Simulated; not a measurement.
Species: the actinium ion Ac65+. Configuration: [Ar] 3d5 7f1 (not the ground configuration).

All-electron calculation, Dirac Kohn-Sham, BLYP, spin-unpolarised, spherical densities, finite nucleus; open shells fill j = l - 1/2 first; Fermi nuclear charge, rms radius 5.6697 fm. Program: a radial shooting solver on a logarithmic mesh with Libxc functionals.

Energy parts (hartree):
| part | energy |
|---|---|
| total | -21311.0281 |
| kinetic | 26387.3608 |
| electron-nucleus | -50114.6594 |
| Hartree | 2686.4237 |
| exchange-correlation | -270.1532 |

Orbitals (lengths in bohr, moments of r in powers of bohr; <r^-3> diverges for s and p1/2; r(90%) holds 90 % of the orbital's charge):
orbital,occ.,eigenvalue (hartree),<r^-3>,r(90%),<r>
1s1/2,2,-4101.144,-,0.0264,0.01433
2s1/2,2,-896.7379,-,0.0933,0.05917
2p1/2,2,-872.0791,-,0.0810,0.04808
2p3/2,4,-751.4282,31710,0.0937,0.05774
3s1/2,2,-336.9923,-,0.218,0.1486
3p1/2,2,-326.7740,-,0.209,0.1391
3p3/2,4,-296.3835,8647,0.230,0.1545
3d3/2,4,-281.5011,1554,0.203,0.1323
3d5/2,1,-274.9539,1222,0.209,0.1369
7f5/2,1,-45.29581,26.61,1.37,0.9925
7f7/2,0,-45.13033,23.45,1.38,1.006

The highest occupied level is 7f5/2 at -1232.6 eV. Summed over all electrons, <r^2> = 1.456 bohr^2, which gives a Langevin (diamagnetic) susceptibility term of -1.15 x 10^-6 cm^3/mol. The density falls to 0.001 e/bohr^3 at r = 1.75 bohr.

Run time: the run behind this took 0.37 s of wall time on one thread (processor not recorded).
